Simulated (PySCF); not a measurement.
# Frontier levels across methods

Species: CH₆GeOSi.
Atom-mapped SMILES: `[O:1]=[CH:2][SiH2:3][GeH3:4]` (hydrogens: H5 on C2; H6, H7 on Si3; H8, H9, H10 on Ge4)

Geometry (PBE0-D3(BJ)/def2-SVP, Å), atoms numbered from 1 in this order:
```
atom  x, y, z in Å
O1     1.3793   -1.7632   -0.1845
C2     1.7493   -0.6160   -0.2185
Si3    0.4877    0.8489   -0.0642
Ge4   -1.6331   -0.1944    0.2022
H5     2.8445   -0.3865   -0.3445
H6     0.5897    1.6912   -1.2979
H7     0.8855    1.6997    1.1020
H8    -1.9308   -1.0719   -1.0237
H9    -1.6188   -1.0656    1.4683
H10   -2.7449    0.8627    0.3384
```

Basis pcSseg-2 throughout (PySCF), one geometry. The structure is a single PBE0-D3(BJ)/def2-SVP conformer in the gas phase; no vibrational or solvent corrections. The calculation is non-relativistic, for germanium too.

**Question.** How do the orbital energies, the gap and the dipole change with the method?

**Answer.** 
| method | kind | HOMO (eV) | LUMO (eV) | gap (eV) | μ (D) | SCF cycles |
| --- | --- | --- | --- | --- | --- | --- |
| BLYP | GGA | -5.69 | -2.75 | 2.94 | 1.87 | 14 |
| OPBE | GGA | -5.71 | -2.78 | 2.93 | 1.72 | 14 |
| PBE | GGA | -5.77 | -2.89 | 2.88 | 1.80 | 14 |
| B97-D | GGA | -5.79 | -2.78 | 3.01 | 1.87 | 14 |
| BP86 | GGA | -5.87 | -2.96 | 2.91 | 1.83 | 14 |
| LDA | LDA | -5.88 | -3.12 | 2.76 | 1.88 | 14 |
| KT2 | GGA | -5.91 | -2.79 | 3.12 | 1.84 | 14 |
| KT3 | GGA | -5.92 | -2.79 | 3.14 | 1.82 | 14 |
| B97-2 | global hybrid | -6.93 | -1.79 | 5.15 | 2.00 | 12 |
| B3LYP | global hybrid | -6.99 | -1.97 | 5.01 | 2.04 | 12 |
| PBE0 | global hybrid | -7.19 | -1.71 | 5.48 | 2.00 | 12 |
| mPW1PW91 | global hybrid | -7.23 | -1.72 | 5.50 | 2.01 | 12 |
| BHandHLYP | global hybrid | -8.57 | -0.47 | 8.10 | 2.26 | 12 |
| CAM-B3LYP | range-separated hybrid | -8.58 | -0.47 | 8.11 | 2.16 | 12 |
| wB97X-D | range-separated hybrid | -9.05 | 0.18 | 9.23 | 2.09 | 13 |
| LC-wPBE | range-separated hybrid | -9.84 | 0.77 | 10.61 | 2.15 | 13 |
| HF | Hartree–Fock | -10.62 | 2.35 | 12.97 | 2.51 | 11 |

The HOMO spans 4.93 eV, from BLYP down to HF, and the gap runs from 2.76 eV (LDA) to 12.97 eV (HF). Over the methods BLYP (0 %), OPBE (0 %), PBE (0 %), B97-D (0 %), BP86 (0 %), LDA (0 %), KT2 (0 %), KT3 (0 %), B97-2 (21 %), B3LYP (20 %), PBE0 (25 %), mPW1PW91 (25 %), BHandHLYP (50 %), HF (100 %), a straight line through the gap against the share of exact exchange rises by 1.01 eV for each 10 % (correlation coefficient 0.999). The dipole ranges from 1.72 D (OPBE) to 2.51 D (HF). This basis has no diffuse functions.

The vertical ΔSCF ionisation energy at PBE0/def2-SVPD is 9.37 eV; −ε(HOMO) comes closest to it with wB97X-D (9.05 eV).

Run times: 18 timed runs behind this (inputs of 10 atoms) took 22 to 55 s of wall time each (median 38 s), on one thread of Arm Neoverse V2 (where recorded). Among them: HF/pcSseg-2 NMR shielding, 22 s; mPW1PW91/pcSseg-2 NMR shielding, 35 s; TDDFT PBE0/def2-SVPD, 37 s; PBE/pcSseg-2 NMR shielding, 38 s; KT3/pcSseg-2 NMR shielding, 42 s; LC-wPBE/pcSseg-2 NMR shielding, 55 s. This isn't a like-for-like benchmark. Some hosts were shared with other jobs.
